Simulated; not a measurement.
The first iterations of a band of AlF3H4HfO2 (11 atoms, charge 0, multiplicity 1).

These are results of an electronic-structure code, RKS PBE-D4/def2-SVP, not measurements.

```yaml
movable_images: 7
climbing_image: yes
spring: 5.0 eV/Å²
optimiser: quadratic models (default)
start_path: through a guess of the saddle point
force_threshold: 0.05 eV/Å
iteration_limit: 60
end_points: relaxed
```

First end point:

```xyz
11
Properties=species:S:1:pos:R:3
Hf 0.030 -0.258 0.414
O 0.314 0.795 2.000
H 0.437 1.390 2.750
F 1.315 0.497 -0.799
F -1.781 0.196 -0.041
F -0.100 -2.058 -0.817
O 0.477 -2.049 1.515
Al 0.310 -3.470 0.281
H 1.740 -4.069 -0.092
H -0.994 -4.336 0.585
H 0.712 -2.079 2.458
```

Last end point:

```xyz
11
Properties=species:S:1:pos:R:3
Hf 0.138 -0.395 -0.089
O 0.435 0.125 2.224
H -0.326 0.653 2.541
F 1.804 0.535 -0.377
F -1.435 0.657 0.387
F -0.367 -0.911 -1.878
O 0.305 -2.181 0.735
Al 0.459 -3.905 0.677
H 1.150 -4.573 -0.595
H -0.078 -4.711 1.946
H 0.377 -0.736 2.685
```

| iteration | highest image above the first end (eV) | largest band force component (eV/Å) |
| --- | --- | --- |
| 1 | 5.541 | 32.554 |
| 2 | 2.178 | 2.928 |
| 3 | 1.827 | 2.637 |
| 4 | 1.436 | 1.443 |
| 5 | 1.368 | 0.900 |
| 6 | 1.311 | 0.621 |
| 7 | 1.239 | 0.535 |
| 8 | 1.190 | 0.482 |
| 9 | 1.149 | 0.341 |

Does the band converge within its limit, and where does its top end?

The run converged. It ended after 27 iterations with the highest image 0.950 eV above the first end. The profile has 2 maxima (images 3, 6) with wells between them (image 4): this band takes more than one step, which may be the mechanism or a detour left from its start path. A vibrational analysis at the climbing image gives one clearly imaginary mode, 61i cm⁻¹: a first-order saddle point. The orbitals stay closed-shell, which can raise the energy where a bond breaks towards radicals; this wasn't checked here.

The run took 6.9 min on 4 threads of Arm Neoverse V2, on a shared host, peak memory 0.21 GiB.
